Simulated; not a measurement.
Reaction (hydrogen abstraction from a Ga–H bond): `C[O][GaH][OH]` + `[SiH3]`• → `C[O][Ga][OH]`• + SiH₄

Computed with an electronic-structure code on PBE0-D4/def2-TZVP structures; ΔE is electronic, products minus reactants. CCSD(T)/CBS adds triple-zeta CCSD(T) − MP2 to the extrapolated MP2 energy (def2 sets, frozen cores). This one scheme is used for every species. Functionals use def2-TZVPP. B3LYP here is the variant with VWN-RPA as its local correlation; programs differ in this. No spin–orbit coupling; open shells (•) take unrestricted orbitals. For Ga outer-core shells are correlated without core-valence functions, which leaves a few kJ/mol of doubt a bond. Scalar relativity is left out up to krypton. Each species was taken in one conformer, which may not be the lowest.

(1) Is it downhill or uphill in electronic energy at CCSD(T)/CBS, and by how much? (Estimate.)

(2) What do these levels give: PBE-D4, B2PLYP, PBE, r2SCAN, B3LYP, SCS-MP2/def2-TZVPP, CCSD/def2-TZVPP, HF/def2-QZVPP, MP2/def2-QZVPP, HF/CBS(def2), MP2/CBS(def2), CCSD/CBS(def2)? (An estimate is asked.)

Largest T1 diagnostic among the species: 0.017.

Answers

(1) The program gave: Downhill: ΔE = -0.39 eV.

(2) The calculation gave: PBE-D4 -0.52, B2PLYP -0.51, PBE -0.54, r2SCAN -0.46, B3LYP -0.57, SCS-MP2/def2-TZVPP -0.45, CCSD/def2-TZVPP -0.41, HF/def2-QZVPP -0.47, MP2/def2-QZVPP -0.41, HF/CBS(def2) -0.47, MP2/CBS(def2) -0.40, CCSD/CBS(def2) -0.38 eV.

From PBE to PBE0 (25 % exact exchange), in def2-TZVPP and without D4, ΔE moves by +0.06 eV. In def2-TZVPP, CCSD(T) changes the Hartree–Fock value by +0.04 eV (the triples alone add −0.01 eV) and MP2 changes it by +0.04 eV.

Wall-clock times of runs on species here (4 to 9 atoms): PBE-D4/def2-TZVPP single point (4 runs), 0.6 to 3.2 s each on 2 threads; PBE0-D4/def2-TZVP vibrational analysis (3 runs), 9 s to 2.4 min each on 2 threads, plus one NVIDIA H100 GPU for one of the runs. The processor was AMD EPYC 7R13 (where recorded). Some hosts and some GPUs were shared, and the program was a development build.
